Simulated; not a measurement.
Question: The mean radii <r> (bohr) of the occupied orbitals of an atom or ion are listed with their occupations. Calculated with a radial shooting solver on a logarithmic mesh with Libxc functionals: scalar-relativistic Kohn-Sham, Wu-Cohen GGA, spin-polarised, spherical densities, finite nucleus; Fermi nuclear charge, rms radius of each element as measured or else 0.836 A^(1/3) + 0.57 fm.

| orbital | occ. | <r> |
|---|---|---|
| 1s down | 1 | 0.01200 |
| 1s up | 1 | 0.01200 |
| 2s up | 1 | 0.05033 |
| 2s down | 1 | 0.05033 |
| 2p up | 3 | 0.04811 |
| 2p down | 3 | 0.04811 |
| 3s up | 1 | 0.1302 |
| 3s down | 1 | 0.1301 |
| 3p up | 3 | 0.1364 |
| 3p down | 3 | 0.1364 |
| 3d up | 5 | 0.1247 |
| 3d down | 5 | 0.1246 |
| 4s up | 1 | 0.2794 |
| 4s down | 1 | 0.2794 |
| 4p up | 3 | 0.3048 |
| 4p down | 3 | 0.3048 |
| 4d up | 5 | 0.3149 |
| 4d down | 5 | 0.3149 |
| 4f up | 7 | 0.3047 |
| 4f down | 7 | 0.3047 |
| 5s up | 1 | 0.5669 |
| 5s down | 1 | 0.5666 |
| 5p up | 3 | 0.6434 |
| 5p down | 3 | 0.6430 |
| 5d up | 5 | 0.7435 |
| 5d down | 5 | 0.7432 |
| 6s up | 1 | 1.251 |
| 6s down | 1 | 1.255 |
| 6p up | 3 | 1.591 |
| 6p down | 3 | 1.600 |
| 5f up | 7 | 1.103 |
| 5f down | 5 | 1.114 |

Name the element and its charge. Open shells, if any, are filled with parallel spins first.

Answer: Z = 100, fermium, charge +2: Fm2+ in [Rn] 5f12. The 1s radius gives Z: for a bare nucleus <r> = (2 gamma + 1)/(2Z) with gamma = sqrt(1 - (Z/c)^2), 0.01184 bohr for Z = 100, and screening makes it slightly larger (0.01200 here). The occupations add up to 98, and the charge is Z minus that.

The calculation behind this took 0.31 s on one thread (processor not recorded).
